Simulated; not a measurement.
Q: These are the eigenvalues of the occupied orbitals of an atom or ion with whole-number occupations (Ry). Calculated with a radial shooting solver on a logarithmic mesh with Libxc functionals: non-relativistic Kohn-Sham, TPSS, spin-polarised, spherical densities, point nucleus; meta-GGA in the generalised Kohn-Sham scheme.

| orbital | eigenvalue |
|---|---|
| 1s up | -7238.040 |
| 1s down | -7237.698 |
| 2s up | -1633.404 |
| 2s down | -1633.163 |
| 2p up | -1600.319 |
| 2p down | -1599.956 |
| 3s up | -689.3661 |
| 3s down | -687.8846 |
| 3p up | -676.9661 |

Which element is it, and in what charge state? The configuration may be excited. Open shells, if any, are filled with parallel spins first.

A: Z = 88, radium, charge +75: Ra75+ in [Ne] 3s2 3p1. The list shows which subshells hold electrons but not how many an open one holds; the 1s level, -3619 hartree, gives Z - s = 85.1 by -(Z - s)^2/2, which with screening narrows Z to a few neighbours, and the depths of the outer levels then fix element, charge and occupations together.

Cost: the run behind this took 0.12 s (wall time) on one thread (processor not recorded).
